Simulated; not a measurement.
Reactions of CHF2I, SMILES `FC(F)I`.

Calculated with an electronic-structure code (gas phase, PBE0-D4/def2-TZVP geometries, no zero-point term in ΔE). CCSD(T)/CBS adds triple-zeta CCSD(T) − MP2 to the extrapolated MP2 energy (def2 sets, frozen cores). This one scheme is used for every species, atoms too. DFT in def2-TZVPP. B3LYP here is the variant with VWN-RPA as its local correlation; programs differ in this. No spin–orbit coupling; open shells (•) take unrestricted orbitals. Spin–orbit coupling would lower the free atoms: a little for C, F; strongly for I. def2 core potentials past Kr. Bonds to Br, I are less sure, by a few kJ/mol each and by 10 to 20 or more in all where they break to atoms, as the def2 sets lack core-valence functions. Scalar relativity is left out up to krypton. One conformer a species, not always the lowest.

| reaction | CCSD/CBS(def2) (kJ/mol) | MP2/CBS(def2) (kJ/mol) | B3LYP-D4 (kJ/mol) | HF/CBS(def2) (kJ/mol) |
| --- | --- | --- | --- | --- |
| `FC(F)I` → C• + 2 F• + H• + I• | 1593 | 1715 | 1618 | 1055 |
| `FC(F)I` → `F[CH]F`• + I• | 249 | 283 | 238 | 110 |
| `FC(F)I` → `F[C](F)I`• + H• | 445 | 446 | 428 | 341 |
| `FC(F)I` + HBr → `FC(F)Br` + HI | 0 | 3 | 0 | -8 |
| `FC(F)I` + HBr → `FC(Br)I` + H–F | 5 | -12 | 15 | 36 |
| `FC(F)I` + `O[SiH3]` → `FC(I)O[SiH3]` + H–F | -16 | -25 | -14 | 2 |
| `FC(F)I` + CH₃OH → `COC(F)F` + HI | -49 | -40 | -45 | -73 |
| `FC(F)I` → `FI` + `[CH]F` | 444 | 485 | 446 | 404 |
| `FC(F)I` → `F[C]F` + HI | 212 | 239 | 216 | 168 |
| `FC(F)I` + H₂ → `FCI` + H–F | -88 | -88 | -70 | -85 |

**Question.** Give the CCSD(T)/CBS values in the same order. (An estimate is asked.)

**Answer.** The program gave: 1636, 265, 446, 2, 2, -19, -46, 448, 215, -84 kJ/mol.

Largest T1 diagnostic: 0.018, for `[CH]F`.

Wall times of runs on species here (2 to 9 atoms): PBE0-D4/def2-TZVPP single point (17 runs), 0.05 to 3.6 s each on 2 to 4 threads; PBE0-D4/def2-TZVP vibrational analysis (17 runs), 0.15 s to 2.7 min each on 2 to 4 threads, plus one NVIDIA H100 GPU for one of the runs. They ran on AMD EPYC 7R13 or Arm Neoverse V1 (where recorded). Some hosts and some GPUs were shared with other jobs. The program was a development build.
